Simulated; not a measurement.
Results of a calculation; reference values are marked as such.
Problem. The mean radii <r> (bohr) of the occupied orbitals of an atom or ion are listed with their occupations. Code: a radial shooting solver on a logarithmic mesh with Libxc functionals. Model: Dirac Kohn-Sham, BLYP, spin-unpolarised, spherical densities, point nucleus.

orbital  occ.      <r>
1s1/2       2  0.01320
2s1/2       2  0.05462
2p1/2       2  0.04412
2p3/2       4  0.05463
3s1/2       2   0.1424
3p1/2       2   0.1336
3p3/2       4   0.1525
3d3/2       4   0.1313
3d5/2       6   0.1369
4s1/2       2   0.3089
4p1/2       2   0.3069
4p3/2       4   0.3440
4d3/2       4   0.3398
4d5/2       6   0.3508
4f5/2       6   0.3380
4f7/2       8   0.3433
5s1/2       2   0.6397
5p1/2       2   0.6640
5p3/2       4   0.7438
5d3/2       4   0.8282
5d5/2       6   0.8563
6s1/2       1    1.410
6p1/2       2    1.573
6p3/2       4    1.813
5f5/2       6    1.327
6d3/2       1    2.639

Name the element and its charge. Open shells, if any, fill j = l - 1/2 first.

Solution. Z = 94, plutonium, charge +2: Pu2+ in [Xe] 4f14 5d10 5f6 6s1 6p6 6d1. The 1s radius gives Z: for a bare nucleus <r> = (2 gamma + 1)/(2Z) with gamma = sqrt(1 - (Z/c)^2), 0.01306 bohr for Z = 94, and screening makes it slightly larger (0.01320 here). The occupations add up to 92, and the charge is Z minus that.

Time and hardware: the calculation behind this needed 0.33 s of wall time on one thread of Arm Neoverse N1. The host was shared with other jobs.
